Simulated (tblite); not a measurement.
Species: C₅H₁₂P₂.
Geometry (GFN2-xTB, Å), atoms numbered from 1 in this order:
```
atom  x, y, z in Å
C1     3.5027   -0.5108   -0.6329
C2     2.1905   -0.0077   -0.1439
P3     1.3552   -0.6904    1.1336
C4    -0.1308    0.4391    1.1857
P5    -1.0688    0.3955   -0.4238
C6    -2.5472    1.3638    0.1284
C7    -1.7781   -1.3018   -0.2534
H8     3.8311   -1.3752   -0.0601
H9     4.2606    0.2706   -0.5553
H10    3.4333   -0.7909   -1.6851
H11    1.7820    0.8478   -0.6710
H12    0.2063    1.4638    1.3648
H13   -0.7828    0.1400    2.0128
H14   -2.9508    0.9756    1.0630
H15   -3.3097    1.3095   -0.6465
H16   -2.2638    2.4068    0.2592
H17   -0.9752   -2.0299   -0.3622
H18   -2.2593   -1.4336    0.7152
H19   -2.5051   -1.4629   -1.0476
```

Computed values, GFN2-xTB/tblite, gas phase, harmonic and unscaled. This tight-binding method is rough: wavenumbers can miss measured ones by several per cent, in bad cases by 10 to 20. One conformer, not necessarily the lowest.

Harmonic wavenumbers (cm⁻¹): 38.9, 66.5, 100.1, 162.4, 166.6, 190.7, 193.2, 208.0, 235.1, 273.4, 307.5, 390.0, 655.0, 705.4, 715.7, 730.9, 747.6, 750.5, 818.5, 856.9, 881.4, 904.4, 930.8, 1007.1, 1023.0, 1057.7, 1121.2, 1162.2, 1317.6, 1320.9, 1337.1, 1397.6, 1404.7, 1437.0, 1446.5, 1449.8, 1459.6, 1471.3, 1485.7, 2915.8, 2934.7, 2972.0, 2980.5, 2985.5, 2992.2, 3002.7, 3003.7, 3008.3, 3012.3, 3013.8, 3034.0.

A = 3420, B = 865.6, C = 854.8 MHz; mass 134.041 u (most abundant isotopes); point group C1, symmetry number 1.

What is the zero-point energy?

½Σν̃ = 33892 cm⁻¹ = 96.90 kcal/mol.

Give the ideal-gas entropy at 298.15 K and 1 bar in the rigid-rotor, harmonic-oscillator model (classical rotation).

Translation 40.62, rotation 29.23, vibration 33.33: S = 103.2 cal/(mol K).

And Cp and H(298.15 K) − H(0)?

Cp = 39.93 cal/(mol K), of which vibrations give 31.99 (their classical limit is 51 R = 101.3); H(298.15 K) − H(0) = 7.50 kcal/mol without the zero-point energy, 5.13 from vibrations.

How do the functions run with temperature in this model?

| T (K) | S (cal/(mol K)) | Cp (cal/(mol K)) | H − H(0) (kcal/mol) | G − H(0) (kcal/mol) | ln q(vib) |
| --- | --- | --- | --- | --- | --- |
| 150 | 81.0 | 26.4 | 2.61 | -9.55 | 3.63 |
| 250 | 96.6 | 35.4 | 5.69 | -18.45 | 6.70 |
| 400 | 116.2 | 49.2 | 12.05 | -34.45 | 11.01 |
| 600 | 139.1 | 63.5 | 23.40 | -60.03 | 16.40 |
| 900 | 167.7 | 77.7 | 44.75 | -106.20 | 23.81 |

q(vib) and H(0) count from the zero-point level.

Blend soft modes into free rotors: weight 1/[1 + (100 cm⁻¹/ν̃)⁴] for the oscillator and the rest for a rotor with moment μB/(μ + B), μ = h/(8π²ν), B = 10⁻⁴⁴ kg m². What vibrational entropy results?

30.70 cal/(mol K) in place of 33.33, which changes −T·S at 298.15 K by +0.78 kcal/mol.

Hindered rotation and anharmonicity are outside this model. Other conformers, if any are populated, would add a mixing term that is left out. The structure is chiral; the term R ln 2 for an equal mix with its mirror image is left out.
